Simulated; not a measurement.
Tm II, 68 electrons, occupied as [Xe] 4f13 6s1. All-electron calculation, Dirac Kohn-Sham, PBE, spin-unpolarised, spherical densities, finite nucleus; open shells are shared between the two j in proportion to 2j + 1; Fermi nuclear charge, rms radius 5.2256 fm. Program: a radial shooting solver on a logarithmic mesh with Libxc functionals.

Normalised radial functions P(r) = r R(r) (large component), r in bohr:

r            5p1/2
0.0009833   0.0040
0.001343    0.0056
0.001821    0.0080
0.002487    0.0117
0.003371    0.0172
0.004568    0.0256
0.006241    0.0387
0.008459    0.0576
0.01156     0.0856
0.01566     0.1224
0.0214      0.1678
0.029       0.2101
0.0393      0.2296
0.05369     0.1913
0.07276     0.0663
0.0994     -0.1385
0.1347     -0.3083
0.1826     -0.2768
0.2494      0.0443
0.338       0.4169
0.4618      0.4281
0.6259     -0.0601
0.8483     -0.6782
1.159      -0.9730
1.571      -0.8178
2.146      -0.4517
2.908      -0.1680
3.973      -0.0369
5.384      -0.0044
7.297      -0.0002
9.968      0.0000

5p1/2: eigenvalue -37.700 eV, 3 radial nodes at r = 0.0812, 0.241, 0.608 bohr, <r> = 1.39 bohr, 90 % of the charge inside 2.05 bohr.

The calculation behind this needed 0.18 s on one thread (processor not recorded).
